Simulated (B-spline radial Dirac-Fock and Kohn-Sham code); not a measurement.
## Relativistic shifts of the levels of At⁷⁷⁺

System: the At⁷⁷⁺ ion, configuration [He] 2s2 2p4.

Both columns are ΔSCF binding energies of the configuration average from a radial finite-basis atomic code: non-relativistic Hartree-Fock with a point nucleus, and Dirac-Fock with a finite nucleus and the Coulomb interaction alone, averaged over the two j levels with weights 2j+1.

```
shell  Hartree-Fock (eV)  Dirac-Fock (eV)  shift (eV)  shift (%)
   1s            93862.2         104910.7   +11048.51     +11.77
   2s            22001.1          25286.0    +3284.92     +14.93
   2p            21670.4          22983.6    +1313.19      +6.06
```

Relativity binds 1s, 2s, 2p more strongly, among those listed most of all 2s in relative terms.

Values without a named source are computed, but for edge energies of neutral atoms, which are taken from tables.
